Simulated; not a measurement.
Computed with an electronic-structure code on PBE0-D4/def2-TZVP structures; ΔE is electronic, products minus reactants. CBS: MP2 limit from def2 TZ/QZ plus the TZ coupled-cluster correction, frozen cores. Functionals use def2-TZVPP. B3LYP here is the variant with VWN-RPA as its local correlation; programs differ in this. Each species was taken in one conformer, which may not be the lowest.

Reaction (formal exchange of groups at the Si–C bond): `CC[SiH](O)[SiH3]` + `OC(F)(F)F` → `O[SiH](F)[SiH3]` + `CCC(O)(F)F`

```json
{"level": "B3LYP-D4", "ΔE (kcal/mol)": "-41.6", "difference from CCSD(T)/CBS": "1.9"}
{"level": "ωB97X-V", "ΔE (kcal/mol)": "-41.2", "difference from CCSD(T)/CBS": "2.3"}
{"level": "ωB97M-V", "ΔE (kcal/mol)": "-41.2", "difference from CCSD(T)/CBS": "2.3"}
{"level": "r2SCAN", "ΔE (kcal/mol)": "-40.5", "difference from CCSD(T)/CBS": "3.0"}
{"level": "B3LYP", "ΔE (kcal/mol)": "-42.6", "difference from CCSD(T)/CBS": "0.9"}
{"level": "SCS-MP2/def2-TZVPP", "ΔE (kcal/mol)": "-43.2", "difference from CCSD(T)/CBS": "0.3"}
{"level": "CCSD/def2-TZVPP", "ΔE (kcal/mol)": "-42.1", "difference from CCSD(T)/CBS": "1.4"}
{"level": "CCSD(T)/def2-TZVPP", "ΔE (kcal/mol)": "-41.6", "difference from CCSD(T)/CBS": "1.9"}
{"level": "SCS-MP2/def2-QZVPP", "ΔE (kcal/mol)": "-44.4", "difference from CCSD(T)/CBS": "-0.9"}
{"level": "HF/CBS(def2)", "ΔE (kcal/mol)": "-43.4", "difference from CCSD(T)/CBS": "0.1"}
{"level": "CCSD(T)/CBS", "ΔE (kcal/mol)": "-43.5", "difference from CCSD(T)/CBS": "0"}
```

Largest T1 diagnostic among the species: 0.013.

The D4 term adds +1.0 kcal/mol with B3LYP and +0.6 kcal/mol with PBE0; it sums over pairs of atoms, weighted by their polarisabilities, and B3LYP, whose exchange is more repulsive, gets the larger term.

CCSD(T)/CBS has its own doubt, a few kJ/mol and more with outer-core shells, so smaller differences from it don't rank the levels.

Wall times of runs on species here (6 to 15 atoms): PBE0-D4/def2-TZVPP single point (4 runs), 1.6 to 8.5 s each on 2 to 4 threads, plus one NVIDIA H100 GPU for one of the runs; PBE0-D4/def2-TZVP vibrational analysis (2 runs), 60 s to 5 min each on 2 threads. They ran on AMD EPYC 7R13 or Arm Neoverse V1 (where recorded). Some hosts and some GPUs were shared, and the program was a development build.
